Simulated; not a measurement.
Polarisability of neutral seaborgium, [Rn] 5f14 6d4 7s2, at imaginary frequency. All-electron calculation, scalar-relativistic Kohn-Sham, LDA (Slater exchange, VWN5 correlation), spin-polarised, spherical densities, finite nucleus; open shells are filled with parallel spins first (spin-orbit coupling, left out, can overturn this in heavy ions); Fermi nuclear charge, rms radius 5.97 fm (estimated from 0.836 A^(1/3) + 0.57 fm). Program: a radial shooting solver on a logarithmic mesh with Libxc functionals. Response by self-consistent Sternheimer equations with the Hartree and adiabatic LDA kernel, the relativistic mass of each level held fixed and spin-orbit coupling left out.

w (hartree),alpha1(iw) (bohr^3)
0.00266,61.44
0.0143,61.16
0.0360,59.68
0.0697,55.66
0.118,48.51
0.186,39.15
0.280,29.30
0.413,20.55
0.605,13.68
0.892,8.699
1.35,5.269
2.12,2.973
3.59,1.485
6.94,0.5799
17.5,0.1308

Static values: alpha1 = 61.45 bohr^3 (9.107 angstrom^3; uncoupled 127.5). C6 = 793.2, triple-dipole C9 = 33000 atomic units. One-pole (London) frequency 4 C6 / (3 alpha1^2) = 0.280 hartree, against 0.166 for minus the highest occupied eigenvalue. Recommended static value: 40 bohr^3 (Schwerdtfeger and Nagle, 2023 table).

Cost: the calculation behind this needed 4.8 s on one thread (processor not recorded).
